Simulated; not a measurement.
Results of a calculation; reference values are marked as such.
The mean radii <r> (bohr) of the occupied orbitals of an atom or ion are listed with their occupations. Code: a radial shooting solver on a logarithmic mesh with Libxc functionals. Model: Dirac Kohn-Sham, exchange-only PBE, spin-unpolarised, spherical densities, finite nucleus; Fermi nuclear charge, rms radius of each element as measured or else 0.836 A^(1/3) + 0.57 fm.

orbital  occ.      <r>
1s1/2       2  0.01179
2s1/2       2  0.04757
2p1/2       2  0.03774
2p3/2       1  0.04865

Name the element and its charge. Open shells, if any, fill j = l - 1/2 first.

Answer. Z = 101, mendelevium, charge +94: Md94+ in [He] 2s2 2p3. The 1s radius gives Z: for a bare nucleus <r> = (2 gamma + 1)/(2Z) with gamma = sqrt(1 - (Z/c)^2), 0.01164 bohr for Z = 101, and screening makes it slightly larger (0.01179 here). The occupations add up to 7, and the charge is Z minus that.

Time and hardware: the run behind this took 0.05 s (wall time) on one thread (processor not recorded).
